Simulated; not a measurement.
Reactions of `OC[SiH]1C[SiH2]1`.

Computed with an electronic-structure code on PBE0-D4/def2-TZVP structures; ΔE is electronic, products minus reactants. CCSD(T)/CBS is the MP2 limit (def2-TZVPP, def2-QZVPP) plus CCSD(T) − MP2 in def2-TZVPP, frozen cores. This one scheme is used for every species. DFT in def2-TZVPP. For Se outer-core shells are correlated without core-valence functions, which leaves a few kJ/mol of doubt a bond. Scalar relativity is left out up to krypton. One conformer a species, not always the lowest. Close contacts that the SMILES don't draw, and that count in the energies: H···Si 1.64 Å in `OC[SiH]1C[SiH2]1`; H···Si 1.63 Å in `O[SiH]1C[SiH2]1`.

```tsv
reaction	ωB97X-V (kJ/mol)	PBE-D4 (kJ/mol)	CCSD/CBS(def2) (kJ/mol)
`OC[SiH]1C[SiH2]1` + `NCN[SiH3]` → `N[SiH]1C[SiH2]1` + `OCCN[SiH3]`	-127	-99	-126
`OC[SiH]1C[SiH2]1` + `OCO` → `OCC(O)O` + `C1[SiH2][SiH2]1`	-55	-28	-48
`OC[SiH]1C[SiH2]1` + `[ZnH2]` → `C1[SiH2][SiH2]1` + `O[CH2][ZnH]`	-7	7	-6
`OC[SiH]1C[SiH2]1` + `CBOCN` → `CB[SiH]1C[SiH2]1` + `NCOCO`	112	98	120
`OC[SiH]1C[SiH2]1` + `CBO` → `CBOCO` + `C1[SiH2][SiH2]1`	-10	16	0
`OC[SiH]1C[SiH2]1` + `C[SiH](O)S` → `O[SiH]1C[SiH2]1` + `C[SiH](S)CO`	13	17	12
`OC[SiH]1C[SiH2]1` + `[SiH3]CC[SeH]` → `[SeH][SiH]1C[SiH2]1` + `OCCC[SiH3]`	-130	-107	-128
`OC[SiH]1C[SiH2]1` → `C[SiH]1CO[SiH2]1`	-197	-161	-192
`OC[SiH]1C[SiH2]1` → `O[SiH2]/C=C/[SiH3]`	-207	-161	-223
`OC[SiH]1C[SiH2]1` + `CCCS` → `S[SiH]1C[SiH2]1` + `CCCCO`	-127	-105	-126
```

(1) Give the CCSD(T)/CBS values in the same order. (Estimate.)

Largest T1 diagnostic: 0.016, for `[ZnH2]`.

## Answers

(1) Computed: -121, -45, -3, 112, 5, 14, -124, -186, -215, -121 kJ/mol.

Wall-clock times of runs on species here (3 to 15 atoms): PBE-D4/def2-TZVPP single point (25 runs), 0.85 to 3.7 s each; PBE0-D4/def2-TZVPP single point (25 runs), 0.75 to 4.5 s each; PBE0-D4/def2-TZVP relaxation (25 runs), 3.4 to 88 s each; CCSD(T)/def2-TZVPP single point (23 runs), 12 s to 16 min each. They ran on 2 to 4 threads of various AMD EPYC, Arm Neoverse and Intel Xeon processors (where recorded). Some hosts were shared, so the times are rough. The program was a development build.
